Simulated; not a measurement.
Reactions of CH3BF2O (`COB(F)F`).

Calculated with an electronic-structure code (gas phase, PBE0-D4/def2-TZVP geometries, no zero-point term in ΔE). CCSD(T)/CBS is the MP2 limit (def2-TZVPP, def2-QZVPP) plus CCSD(T) − MP2 in def2-TZVPP, frozen cores. This one scheme is used for every species. One conformer a species, not always the lowest.

Question: Order these by ΔE at CCSD(T)/CBS, lowest first. (An estimate is asked.)
A. `COB(F)F` + CH₃SH → `CSB(F)F` + CH₃OH
B. `COB(F)F` + HCl → `FB(F)Cl` + CH₃OH
C. `COB(F)F` + H₂ → `COBF` + H–F
D. `COB(F)F` + `O[SiH2]S` → `CO[SiH2]S` + `OB(F)F`

Answer: D (+8.0 kJ/mol), B (+59.0 kJ/mol), A (+67.6 kJ/mol), C (+113.5 kJ/mol).

Largest T1 diagnostic: 0.013, for `COBF`.

Wall-clock times of runs on species here: PBE0-D4/def2-TZVP vibrational analysis (12 runs), 0.15 s to 1.9 min each. They ran on 2 to 4 threads of various AMD EPYC and Intel Xeon processors (where recorded), plus one NVIDIA H100 GPU for 2 of the runs. Some shared hosts and GPUs; development build.
